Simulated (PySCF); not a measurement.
B3LYP has the VWN-RPA correlation part, as in Gaussian. 

The numbers are results of PySCF with B3LYP-D3(BJ)/def2-TZVP // PBE0-D4/def2-TZVP, not measurements.

```python
import json, numpy as np
from pyscf import gto, dft
from fastk import lowrank_exchange
atoms = """
C      1.640437    -0.009130    -0.220301
S      0.441062     0.406697     1.062984
O      0.048821    -0.897056     1.733698
Si    -1.350233     0.575680    -0.280442
O     -1.839884    -0.967789    -0.160789
H      1.860796     0.891645    -0.797053
H      2.540878    -0.353487     0.289505
H      1.253085    -0.798402    -0.865937
H     -2.279140     1.571886     0.304885
H     -0.963595     0.952652    -1.661648
H     -1.352229    -1.372698     0.595098
"""
def scf(charge, spin, dm0=None):
    mol = gto.M(atom=atoms, basis='def2-tzvp', ecp={}, charge=charge, spin=spin, verbose=4, max_memory=5040)
    mf = dft.KS(mol, xc='b3lyp').density_fit(auxbasis="def2-universal-jkfit")
    mf.disp = 'd3bj'
    mf.grids.level = 3
    mf.conv_tol = 1e-8
    mf.max_cycle = 60
    mf.kernel(dm0)
    if not mf.converged:
        mf = mf.newton().run(mf.mo_coeff, mf.mo_occ).undo_soscf()
    return mf
mf = scf(0, 0)
lowrank_exchange(mf)  # same exchange matrices as the stock routine, built faster for response steps
e, occ = np.ravel(mf.mo_energy), np.ravel(mf.mo_occ)
ev = 27.211386245988
occupied, empty = np.sort(e[occ > 0]) * ev, np.sort(e[occ == 0]) * ev
print("highest occupied levels (eV):", np.round(occupied[-6:], 3))
print("lowest empty levels (eV):", np.round(empty[:6], 3))
res = dict(converged=bool(mf.converged), energy=mf.e_tot, dispersion=float(mf.get_dispersion()) if mf.do_disp() else 0.0, nlc=bool(mf.do_nlc()), nao=mf.mol.nao, cycles=mf.cycles,
           occupied=occupied[-8:].tolist(), empty=empty[:8].tolist(), dipole=mf.dip_moment().tolist(), s2=float(mf.spin_square()[0]),
           mulliken=mf.mulliken_pop(verbose=3)[1].tolist(), meta_lowdin=mf.mulliken_meta(verbose=3)[1].tolist())
mf.grids = dft.gen_grid.Grids(mf.mol).set(level=1).build()  # coarser grid for the response steps
for singlet, n in ((True, 6), (False, 3)):
    td = mf.TDA(); td.singlet = singlet; td.nstates = n; td.conv_tol = 1e-4; td.kernel(); td.analyze(verbose=3)
    res["singlets" if singlet else "triplets"] = dict(e=(td.e * ev).tolist(), converged=np.ravel(td.converged).tolist(), f=td.oscillator_strength().tolist() if singlet else None)
dm = mf.make_rdm1()
res["vertical"] = []
for charge, spin in [(1, 1)]:
    ion = scf(charge, spin, np.array([dm / 2, dm / 2]) if dm.ndim == 2 else dm.sum(0))
    res["vertical"].append(dict(charge=charge, spin=spin, energy=ion.e_tot, converged=bool(ion.converged), s2=float(ion.spin_square()[0]), homo=float(np.ravel(ion.mo_energy)[np.ravel(ion.mo_occ) > 0].max() * ev)))
json.dump(res, open("result.json", "w"))
```

Output (fastk is a local helper that only speeds up exchange builds; the second block of atomic charges is the meta-Löwdin one):

```
nuclear repulsion = 322.661051050663
number of shells = 83
number of NR pGTOs = 312
number of NR cGTOs = 203
basis = def2-tzvp
ecp = {}

******** <class 'pyscf.df.df_jk.DFRKS'> ********
method = DFRKS
initial guess = minao
damping factor = 0
level_shift factor = 0
DIIS = <class 'pyscf.scf.diis.CDIIS'>
diis_start_cycle = 1
diis_space = 8
diis_damp = 0
SCF conv_tol = 1e-08
SCF conv_tol_grad = None
SCF max_cycles = 60
direct_scf = False
XC library pyscf.dft.libxc version 7.1.2
    S. Lehtola, C. Steigemann, M. J. T. Oliveira, and M. A. L. Marques,  SoftwareX 7, 1–5 (2018)
XC functionals = b3lyp
    P. J. Stephens, F. J. Devlin, C. F. Chabalowski, and M. J. Frisch,  J. Phys. Chem. 98, 11623 (1994)
radial grids:
    Treutler-Ahlrichs [JCP 102, 346 (1995); DOI:10.1063/1.469408] (M4) radial grids

becke partition: Becke, JCP 88, 2547 (1988); DOI:10.1063/1.454033
grids dens level: 3
symmetrized grids: False
small_rho_cutoff = 0
Initial guess from minao.
tot grids = 139192
******** <class 'pyscf.df.df.DF'> ********
auxbasis = def2-universal-jkfit
Calc dispersion correction with DFTD3.
Parameters: xc=b3lyp, version=d3bj, atm=False
init E= -880.494263179054
  HOMO = -0.288070639671894  LUMO = -0.0788967874386657  gap/eV = 5.69191
cycle= 1 E= -879.775880335182  delta_E= 0.718  |g|= 1.19  |ddm|= 2.59
  HOMO = -0.0965430515072762  LUMO = -0.017507891223666  gap/eV = 2.15066
cycle= 2 E= -877.885423691568  delta_E= 1.89  |g|= 3.15  |ddm|= 3.93
  HOMO = -0.260258671255176  LUMO = -0.0263776018306482  gap/eV = 6.36423
cycle= 3 E= -879.992773340198  delta_E= -2.11  |g|= 0.442  |ddm|=  3.6
  HOMO = -0.233991403612616  LUMO = -0.0319878862889505  gap/eV = 5.49680
cycle= 4 E= -880.020295713153  delta_E= -0.0275  |g|= 0.288  |ddm|= 0.462
  HOMO = -0.250136957582251  LUMO = -0.03457082731603  gap/eV = 5.86585
cycle= 5 E= -880.034755375289  delta_E= -0.0145  |g|= 0.053  |ddm|= 0.18
  HOMO = -0.24804914704518  LUMO = -0.0305821110895574  gap/eV = 5.91758
cycle= 6 E= -880.035402685168  delta_E= -0.000647  |g|= 0.0147  |ddm|= 0.0425
  HOMO = -0.248760541304364  LUMO = -0.0304036896837209  gap/eV = 5.94179
cycle= 7 E= -880.035444992649  delta_E= -4.23e-05  |g|= 0.00474  |ddm|= 0.0116
  HOMO = -0.249119560539393  LUMO = -0.030632755843379  gap/eV = 5.94533
cycle= 8 E= -880.035450441177  delta_E= -5.45e-06  |g|= 0.00068  |ddm|= 0.00392
  HOMO = -0.249105904614965  LUMO = -0.0305953388516978  gap/eV = 5.94598
cycle= 9 E= -880.035450538684  delta_E= -9.75e-08  |g|= 0.000186  |ddm|= 0.000705
  HOMO = -0.249113703482039  LUMO = -0.0306126737724299  gap/eV = 5.94572
cycle= 10 E= -880.035450546284  delta_E= -7.6e-09  |g|= 6.28e-05  |ddm|= 0.00021
  HOMO = -0.249105365159967  LUMO = -0.0306054494980603  gap/eV = 5.94569
Extra cycle  E= -880.035450545173  delta_E= 1.11e-09  |g|= 9.91e-05  |ddm|= 0.000125
converged SCF energy = -880.035450545173
highest occupied levels (eV): [-10.759 -10.474  -9.725  -8.874  -7.68   -6.779]
lowest empty levels (eV): [-0.833 -0.18   0.159  0.953  1.383  1.671]
Calc dispersion correction with DFTD3.
Parameters: xc=b3lyp, version=d3bj, atm=False
Dipole moment(X, Y, Z, Debye):  1.73327,  2.40073, -2.13048
 ** Mulliken atomic charges  **
charge of    0C =     -0.34155
charge of    1S =      0.33679
charge of    2O =     -0.58942
charge of    3Si =      0.43777
charge of    4O =     -0.50439
charge of    5H =      0.12638
charge of    6H =      0.14542
charge of    7H =      0.14666
charge of    8H =     -0.05139
charge of    9H =     -0.05098
charge of   10H =      0.34471
 ** Mulliken atomic charges  **
charge of    0C =     -0.46079
charge of    1S =      0.72050
charge of    2O =     -0.85224
charge of    3Si =      0.81529
charge of    4O =     -0.75518
charge of    5H =      0.13425
charge of    6H =      0.14126
charge of    7H =      0.12981
charge of    8H =     -0.11337
charge of    9H =     -0.11190
charge of   10H =      0.35238
tot grids = 43104

******** <class 'pyscf.tdscf.rks.TDA'> for <class 'pyscf.df.df_jk.DFRKS'> ********
nstates = 6 singlet
deg_eia_thresh = 1.000e-03
wfnsym = None
conv_tol = 0.0001
eigh lindep = 1e-12
eigh level_shift = 0
eigh max_cycle = 100

Excitation energies (eV)
[4.71935157 5.59443882 5.85726864 5.90125679 6.54636028 6.82813336]

** Singlet excitation energies and oscillator strengths **
Excited State   1:      4.71935 eV    262.71 nm  f=0.0053
Excited State   2:      5.59444 eV    221.62 nm  f=0.0153
Excited State   3:      5.85727 eV    211.68 nm  f=0.0758
Excited State   4:      5.90126 eV    210.10 nm  f=0.0032
Excited State   5:      6.54636 eV    189.39 nm  f=0.0604
Excited State   6:      6.82813 eV    181.58 nm  f=0.0025

******** <class 'pyscf.tdscf.rks.TDA'> for <class 'pyscf.df.df_jk.DFRKS'> ********
nstates = 3 triplet
deg_eia_thresh = 1.000e-03
wfnsym = None
conv_tol = 0.0001
eigh lindep = 1e-12
eigh level_shift = 0
eigh max_cycle = 100

Excitation energies (eV)
[4.23701984 4.97894806 5.15727152]

** Triplet excitation energies and oscillator strengths **
Excited State   1:      4.23702 eV    292.62 nm  f=0.0000
Excited State   2:      4.97895 eV    249.02 nm  f=0.0000
Excited State   3:      5.15727 eV    240.41 nm  f=0.0000

nuclear repulsion = 322.661051050663
number of shells = 83
number of NR pGTOs = 312
number of NR cGTOs = 203
basis = def2-tzvp
ecp = {}

******** <class 'pyscf.df.df_jk.DFUKS'> ********
method = DFUKS
initial guess = minao
damping factor = 0
level_shift factor = 0
DIIS = <class 'pyscf.scf.diis.CDIIS'>
diis_start_cycle = 1
diis_space = 8
diis_damp = 0
SCF conv_tol = 1e-08
SCF conv_tol_grad = None
SCF max_cycles = 60
direct_scf = False
number electrons alpha = 29  beta = 28
XC library pyscf.dft.libxc version 7.1.2
    S. Lehtola, C. Steigemann, M. J. T. Oliveira, and M. A. L. Marques,  SoftwareX 7, 1–5 (2018)
XC functionals = b3lyp
    P. J. Stephens, F. J. Devlin, C. F. Chabalowski, and M. J. Frisch,  J. Phys. Chem. 98, 11623 (1994)
radial grids:
    Treutler-Ahlrichs [JCP 102, 346 (1995); DOI:10.1063/1.469408] (M4) radial grids

becke partition: Becke, JCP 88, 2547 (1988); DOI:10.1063/1.454033
grids dens level: 3
symmetrized grids: False
small_rho_cutoff = 0
tot grids = 139192
******** <class 'pyscf.df.df.DF'> ********
auxbasis = def2-universal-jkfit
Calc dispersion correction with DFTD3.
Parameters: xc=b3lyp, version=d3bj, atm=False
init E= -880.035450545173
  alpha nocc = 29  HOMO = -0.249119810174686  LUMO = -0.0306125576854308
  beta  nocc = 28  HOMO = -0.282246991788928  LUMO = -0.249119810174686

WARN: HOMO -0.249119810174686 >= LUMO -0.249119810174686

cycle= 1 E= -879.639325767885  delta_E= 0.396  |g|= 0.329  |ddm|= 0.66
  alpha nocc = 29  HOMO = -0.51506874861284  LUMO = -0.329162678026272
  beta  nocc = 28  HOMO = -0.532530338143324  LUMO = -0.513858977317405
  HOMO = -0.515068748613  LUMO = -0.513858977317  gap/eV = 0.03292
cycle= 2 E= -879.22148200507  delta_E= 0.418  |g|= 0.936  |ddm|= 1.02
  alpha nocc = 29  HOMO = -0.535198054204135  LUMO = -0.264175360669053
  beta  nocc = 28  HOMO = -0.534685316405886  LUMO = -0.451744704868318
  HOMO = -0.534685316406  LUMO = -0.451744704868  gap/eV = 2.25693
cycle= 3 E= -879.683486943438  delta_E= -0.462  |g|= 0.209  |ddm|= 0.842
  alpha nocc = 29  HOMO = -0.524179557975375  LUMO = -0.249776694370699
  beta  nocc = 28  HOMO = -0.505795450762912  LUMO = -0.432364310956565
  HOMO = -0.505795450763  LUMO = -0.432364310957  gap/eV = 1.99816
cycle= 4 E= -879.699318952132  delta_E= -0.0158  |g|= 0.0676  |ddm|= 0.113
  alpha nocc = 29  HOMO = -0.513242714481294  LUMO = -0.244051017994289
  beta  nocc = 28  HOMO = -0.503846399646952  LUMO = -0.420407407942456
  HOMO = -0.503846399647  LUMO = -0.420407407942  gap/eV = 2.27049
cycle= 5 E= -879.701078475518  delta_E= -0.00176  |g|= 0.04  |ddm|= 0.0634
  alpha nocc = 29  HOMO = -0.510723641612559  LUMO = -0.249460469766846
  beta  nocc = 28  HOMO = -0.506061898667146  LUMO = -0.420000417500923
  HOMO = -0.506061898667  LUMO = -0.420000417501  gap/eV = 2.34185
cycle= 6 E= -879.701771379019  delta_E= -0.000693  |g|= 0.0183  |ddm|= 0.0364
  alpha nocc = 29  HOMO = -0.511931959560338  LUMO = -0.248992233287876
  beta  nocc = 28  HOMO = -0.509045347817254  LUMO = -0.418762418598362
  HOMO = -0.509045347817  LUMO = -0.418762418598  gap/eV = 2.45672
cycle= 7 E= -879.70189691414  delta_E= -0.000126  |g|= 0.0057  |ddm|= 0.0127
  alpha nocc = 29  HOMO = -0.511475861941718  LUMO = -0.249443434093249
  beta  nocc = 28  HOMO = -0.509446668900503  LUMO = -0.418852527333669
  HOMO = -0.509446668901  LUMO = -0.418852527334  gap/eV = 2.46519
cycle= 8 E= -879.701917970739  delta_E= -2.11e-05  |g|= 0.00211  |ddm|= 0.00622
  alpha nocc = 29  HOMO = -0.511163025400787  LUMO = -0.249530935534152
  beta  nocc = 28  HOMO = -0.509536928506218  LUMO = -0.418830192906775
  HOMO = -0.509536928506  LUMO = -0.418830192907  gap/eV = 2.46826
cycle= 9 E= -879.701921772303  delta_E= -3.8e-06  |g|= 0.000723  |ddm|= 0.00277
  alpha nocc = 29  HOMO = -0.511073222164113  LUMO = -0.249522607081322
  beta  nocc = 28  HOMO = -0.509546415898841  LUMO = -0.418796158469036
  HOMO = -0.509546415899  LUMO = -0.418796158469  gap/eV = 2.46944
cycle= 10 E= -879.701922720561  delta_E= -9.48e-07  |g|= 0.000445  |ddm|= 0.00147
  alpha nocc = 29  HOMO = -0.511069528178454  LUMO = -0.249529168164399
  beta  nocc = 28  HOMO = -0.509591302159178  LUMO = -0.418809259014466
  HOMO = -0.509591302159  LUMO = -0.418809259014  gap/eV = 2.47031
cycle= 11 E= -879.701923369687  delta_E= -6.49e-07  |g|= 0.000298  |ddm|= 0.00152
  alpha nocc = 29  HOMO = -0.511139132581593  LUMO = -0.249547473880095
  beta  nocc = 28  HOMO = -0.509655052505087  LUMO = -0.418823701125859
  HOMO = -0.509655052505  LUMO = -0.418823701126  gap/eV = 2.47165
cycle= 12 E= -879.701923640695  delta_E= -2.71e-07  |g|= 0.000211  |ddm|= 0.000916
  alpha nocc = 29  HOMO = -0.511126484734461  LUMO = -0.249526351418345
  beta  nocc = 28  HOMO = -0.509642775616879  LUMO = -0.418802322375775
  HOMO = -0.509642775617  LUMO = -0.418802322376  gap/eV = 2.47189
cycle= 13 E= -879.701923868509  delta_E= -2.28e-07  |g|= 0.000108  |ddm|= 0.0013
  alpha nocc = 29  HOMO = -0.511151616740699  LUMO = -0.24953306410438
  beta  nocc = 28  HOMO = -0.50965566228008  LUMO = -0.418807876400209
  HOMO = -0.50965566228  LUMO = -0.4188078764  gap/eV = 2.47209
cycle= 14 E= -879.701923916225  delta_E= -4.77e-08  |g|= 5.26e-05  |ddm|= 0.00063
  alpha nocc = 29  HOMO = -0.511162994620064  LUMO = -0.249533362221558
  beta  nocc = 28  HOMO = -0.509658614452258  LUMO = -0.418805677134969
  HOMO = -0.509658614452  LUMO = -0.418805677135  gap/eV = 2.47223
cycle= 15 E= -879.701923924739  delta_E= -8.51e-09  |g|= 3.14e-05  |ddm|= 0.000316
  alpha nocc = 29  HOMO = -0.511168155681651  LUMO = -0.249527605953415
  beta  nocc = 28  HOMO = -0.509663202899882  LUMO = -0.41880198258346
  HOMO = -0.5096632029  LUMO = -0.418801982583  gap/eV = 2.47246
Extra cycle  E= -879.701923923965  delta_E= 7.74e-10  |g|= 6.17e-05  |ddm|= 5.72e-05
converged SCF energy = -879.701923923965  <S^2> = 0.75625766  2S+1 = 2.0062479
```

Cost: roughly 4 core-minutes.
